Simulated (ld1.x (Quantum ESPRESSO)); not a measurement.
# Pseudopotential generation for molybdenum (Mo): PAW, PBE, scalar-relativistic.

Mo (Z = 42), PAW, made with ld1.x (Quantum ESPRESSO) 7.5 (PBE, scalar-relativistic). Core [Kr], reference 4d5 5s0.75 5p0.25. Waves: 5s (bound): rcut 1.95, rcutus 2.60 bohr; 5s channel at 1.8 Ry: rcut 1.95, rcutus 2.60 bohr; 5p (bound): rcut 2.50, rcutus 3.45 bohr; 5p channel at 1.25 Ry: rcut 2.50, rcutus 3.45 bohr; 4d (bound): rc 0.60 bohr; 4d channel at 1.95 Ry: rc 0.60 bohr. Local part: all-electron potential smoothed inside 1.50 bohr (lloc = -1). Core correction: Bessel-smoothed model core inside 0.30 bohr. Augmentation charge: BESSEL, radius 0.70 bohr.

Q: Is a potential produced?

A: No. ld1.x (Quantum ESPRESSO) 7.5 stopped with "invmat: error in DGETRF": a PAW channel has rcut = rcutus, so it is not pseudised and its block of the matrix B = ⟨φ|χ⟩ is zero.

Timing: the calculation behind this lasted 0.13 s of wall time on one thread (processor not recorded).
